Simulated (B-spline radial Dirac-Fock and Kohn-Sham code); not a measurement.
X-ray scattering factor of Cu⁷⁺

System: copper as Cu⁷⁺ in the configuration [Ar] 3d4.

Calculated with an atomic code on a B-spline grid, using relativistic Hartree-Fock (Dirac-Fock) wave functions, averaged over the configuration. f₀ is the Fourier transform of the spherical electron density, S the Waller-Hartree incoherent function, and s = sin θ/λ. The electron scattering factor follows from the Mott-Bethe formula f_e = 0.023934 Å⁻¹·(Z − f₀)/s².

```
s (Å⁻¹)      f₀       S  f_e (Å)
      0  22.000   0.000        –
   0.06  21.812   0.187   47.786
   0.07  21.745   0.253   35.435
   0.09  21.582   0.414   21.920
   0.11  21.380   0.612   15.073
   0.14  21.010   0.970    9.757
   0.17  20.567   1.393    6.984
   0.21  19.875   2.040    4.952
   0.26  18.882   2.943    3.582
   0.31  17.791   3.904    2.792
   0.39  15.955   5.459    2.053
   0.48  13.932   7.116    1.565
   0.59  11.745   8.904    1.186
   0.73   9.595  10.780    0.872
    0.9   7.885  12.537    0.624
   1.11   6.669  14.127    0.434
   1.36   5.772  15.511    0.301
   1.68   4.815  16.863    0.205
   2.07   3.726  18.105    0.141
   2.56   2.649  19.167    0.096
   3.15   1.866  19.943    0.065
   3.89   1.401  20.521    0.044
   4.79   1.146  20.979    0.029
```

f₀ starts at the number of electrons, 22, and has fallen to half at s ≈ 0.64 Å⁻¹. The sum of ⟨r²⟩ over the electrons is 7.122 bohr². For an ion f_e diverges as s goes to zero, because of the net charge.
